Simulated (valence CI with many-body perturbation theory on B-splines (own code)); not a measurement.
# A CI+MBPT run for Ac58+

Calculated by relativistic CI+MBPT: three valence electrons over a frozen Dirac-Fock core [Ar] 3d10, a basis of 11 s, 11 p, 9 d, 7 f, 5 g, 2 h, 1 i functions for each j, with the one-electron correlation potential Σ1 (screened to all orders), the two-electron term Σ2, the three-electron term Σ3, Breit, model QED; selected single and double excitations, second order for the rest (own B-spline code, finite nucleus).

Command, and the settings that its task file holds:

```sh
python run_cv.py task.json out
```

```
atom Ac  Z=89  mass_number=227  rms_radius_fm=5.6697
core [Ar] 3d10
valence 4s2 4p1
avg = 1
basis = L
breit = 1
cap = 40000
capref = 1200
cscale = 1
de = 0.0
dress = 0
eps = 2e-08
h = 0.27
hh = 1
l2 = 3
lcore = 6
maxit = 60
n2 = 5
natural = 1
nlev = 60
nno = [7, 7, 6, 5, 4, 2, 1]
nroot = 26
nsp = [4, 4, 3, 2, 1, 0, 0]
pt2 = 1
qed = 1
rpa = 1
s1 = 1
s2 = 1
s3 = 1
screen = 1
tol = 2e-05
```

It took 81 s on 1 thread of Intel(R) Xeon(R) 6975P-C (Granite Rapids), with other jobs on the host.

Log. The first blocks belong to the next ion, which gives the ionisation energy. Fields: 2J, parity (1 odd), roots, reference size, generating configurations, candidates as configurations/state functions, variational space P, stored matrix elements, Davidson steps; e2 is the range of second-order energies in hartree. The first line gives the box (bohr), its intervals, the orbitals and the steps of their self-consistent field. Window is the range of levels sought, series limit the energy at which the first omitted orbital would enter, core excitation an estimate of the first excitation out of the core, left out the lowest levels not solved, and shifts from estimates the range by which levels moved from their first estimate, all in cm⁻¹.

```
rmax 2.5 intervals 56 orbitals 81 references ['4s2 4p', '4s 4p2', '4s2 4d', '4s2 4f', '4p3'] scf 2 t 1.0
2J=0 par=0 roots 2 ref 18 generators 2 cand 364/364 P 355/355 nnz 0 it 0
2J=0 par=0 roots 2 ref 18 generators 4 cand 27/27 P 376/376 nnz 0 it 0
   second order: generators 6 cand 6/6 e2 -0.00000 -0.00000
reference levels 668, estimated 207, window 8528198 1/cm; series limit 20361433, core excitation 20769039
2J=1 par=1 roots 7 ref 47 generators 12 cand 5780/9217 P 3474/5180 nnz 3.5e+06 it 5
2J=1 par=1 roots 7 ref 47 generators 16 cand 4120/6583 P 4200/6359 nnz 5.2e+06 it 5
   second order: generators 19 cand 3394/5404 e2 -0.00001 -0.00000
2J=1 par=0 roots 8 ref 44 generators 13 cand 5825/9291 P 3881/5699 nnz 4e+06 it 4
2J=1 par=0 roots 8 ref 44 generators 18 cand 3754/6136 P 4893/7340 nnz 6.3e+06 it 4
   second order: generators 23 cand 3790/6201 e2 -0.00001 -0.00000
2J=3 par=1 roots 12 ref 77 generators 17 cand 8048/18314 P 3899/7999 nnz 8.4e+06 it 4
2J=3 par=1 roots 12 ref 77 generators 24 cand 5507/12892 P 5226/11103 nnz 1.5e+07 it 5
   second order: generators 27 cand 4180/9788 e2 -0.00002 -0.00000
2J=3 par=0 roots 12 ref 71 generators 15 cand 8016/18299 P 3929/7999 nnz 7.9e+06 it 6
2J=3 par=0 roots 12 ref 71 generators 25 cand 5439/12868 P 5907/12623 nnz 1.8e+07 it 6
   second order: generators 30 cand 4748/11480 e2 -0.00002 -0.00000
2J=5 par=0 roots 13 ref 76 generators 16 cand 8816/23155 P 3676/7999 nnz 7.6e+06 it 4
2J=5 par=0 roots 13 ref 76 generators 26 cand 6350/17732 P 6550/16133 nnz 2.8e+07 it 5
   second order: generators 33 cand 6122/17631 e2 -0.00003 -0.00000
2J=5 par=1 roots 11 ref 78 generators 14 cand 8811/23120 P 3581/8000 nnz 7.8e+06 it 5
2J=5 par=1 roots 11 ref 78 generators 23 cand 6454/17698 P 5501/13116 nnz 2e+07 it 5
   second order: generators 29 cand 5902/16914 e2 -0.00002 -0.00001
2J=7 par=1 roots 7 ref 65 generators 11 cand 8542/23522 P 3504/7999 nnz 7.8e+06 it 5
2J=7 par=1 roots 7 ref 65 generators 18 cand 6215/18087 P 5134/12504 nnz 1.8e+07 it 5
   second order: generators 26 cand 5953/18272 e2 -0.00005 -0.00001
2J=7 par=0 roots 7 ref 59 generators 9 cand 8507/23485 P 3497/7998 nnz 7.5e+06 it 4
2J=7 par=0 roots 7 ref 59 generators 17 cand 6177/18046 P 5740/14612 nnz 2.3e+07 it 4
   second order: generators 23 cand 5321/16101 e2 -0.00003 -0.00001
2J=9 par=0 roots 3 ref 41 generators 7 cand 7370/20451 P 3220/7235 nnz 7e+06 it 4
2J=9 par=0 roots 3 ref 41 generators 9 cand 5447/15757 P 4396/10619 nnz 1.4e+07 it 4
   second order: generators 16 cand 5678/17411 e2 -0.00003 -0.00002
2J=9 par=1 roots 2 ref 43 generators 6 cand 7418/20414 P 2652/5443 nnz 3.8e+06 it 4
2J=9 par=1 roots 2 ref 43 generators 8 cand 6021/17514 P 3832/8626 nnz 9.1e+06 it 4
   second order: generators 16 cand 4841/14331 e2 -0.00004 -0.00002
2J=11 par=0 roots 1 ref 18 generators 1 cand 2493/6939 P 1676/3357 nnz 1.6e+06 it 4
2J=11 par=0 roots 1 ref 18 generators 2 cand 3657/9890 P 2180/4806 nnz 3.6e+06 it 4
   second order: generators 4 cand 4600/13415 e2 -0.00002 -0.00002
left out: unestimated 12375496, estimated 9195823, shifts from estimates -6 to 33
operators 2.0
```

The Davidson iterations converged.

No measured spectrum was set against this ion. As an estimate, large intervals hold to a few tenths of a per cent, small ones and those within an open d or f shell to about a per cent.

```
Valence energy                            : -447.1467 hartree
Ionisation energy                         : 3893.8 eV (NIST: 3893 ± 6 eV (theoretical))
Reference configurations for the orbitals : 4s2 4p, 4s 4p2, 4s2 4d, 4s2 4f, 4p3
Radial orbitals                           : 81
Box radius                                : 2.531 bohr
Largest variational space                 : 16133
Lowest levels                             : (4s^2 4p1/2) J=1/2 0.00, (4s 4p1/2^2) J=1/2 138.34, (4s^2 4p3/2) J=3/2 264.01, (4s 4p1/2 4p3/2) J=3/2 [a] 383.93, (4s 4p1/2 4p3/2) J=5/2 395.32, (4s 4p1/2 4p3/2) J=3/2 [b] 410.60, (4s 4p1/2 4p3/2) J=1/2 413.01, (4s^2 4d3/2) J=3/2 480.76, (4s^2 4d5/2) J=5/2 533.20, (4p1/2^2 4p3/2) J=3/2 548.15, (4s 4p1/2 4d3/2) J=3/2 [a] 589.97, (4s 4p1/2 4d3/2) J=5/2 600.56, (4s 4p1/2 4d3/2) J=1/2 617.46, (4s 4p1/2 4d3/2) J=3/2 [b] 620.25 eV
```

Levels are named by their leading jj configuration (3d3/2^4 stands for four electrons in 3d with j = 3/2), which in mixed levels can hold well under half, so a name can repeat and another be missing. Letters in brackets count levels of one name in rising energy.
